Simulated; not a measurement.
Polarisabilities and homonuclear dispersion coefficients (atomic units). Level of theory: non-relativistic Kohn-Sham, LB94 model potential, spin-polarised, spherical densities, point nucleus; open shells are filled with parallel spins first (spin-orbit coupling, left out, can overturn this in heavy ions) (a radial shooting solver on a logarithmic mesh with Libxc functionals). Response by self-consistent Sternheimer equations with the Hartree and adiabatic LDA kernel. For heavy and open-shell atoms this level of theory can miss by tens of per cent. "Uncoupled" leaves out the induced potential. Quadrupole and octupole values are given only where no p, d or f shell is open.

| species | configuration | alpha1 (bohr^3) | alpha1, uncoupled | C6 | recommended alpha1 |
|---|---|---|---|---|---|
| Re+ | [Xe] 4f14 5d5 6s1 | 33.01 | 54.50 | 257.6 | - |
| Mo | [Kr] 4d5 5s1 | 62.26 | 104.2 | 597.3 | 87 +/- 6 |
| Cl | [Ne] 3s2 3p5 | 14.92 | 22.74 | 94.26 | 14.6 +/- 0.1 |
| Al | [Ne] 3s2 3p1 | 57.23 | 84.44 | 480.7 | 57.8 +/- 1 |
| Cr | [Ar] 3d5 4s1 | 52.22 | 76.86 | 377.4 | 83 +/- 12 |
| Eu2+ | [Xe] 4f7 | 8.084 | 15.51 | 51.16 | - |
| Es3+ | [Rn] 5f10 | 6.954 | 13.80 | 50.26 | - |

Recommended values: Schwerdtfeger and Nagle, table of static dipole polarisabilities (2023 update), measured or computed.

Beside tabulated values, note that relativity, absent from the non-relativistic runs, is large for the heavy elements.

Time and hardware: 7 timed runs behind this took 0.55 to 2.8 s of wall time each (median 1.6 s), on one thread (processor not recorded).
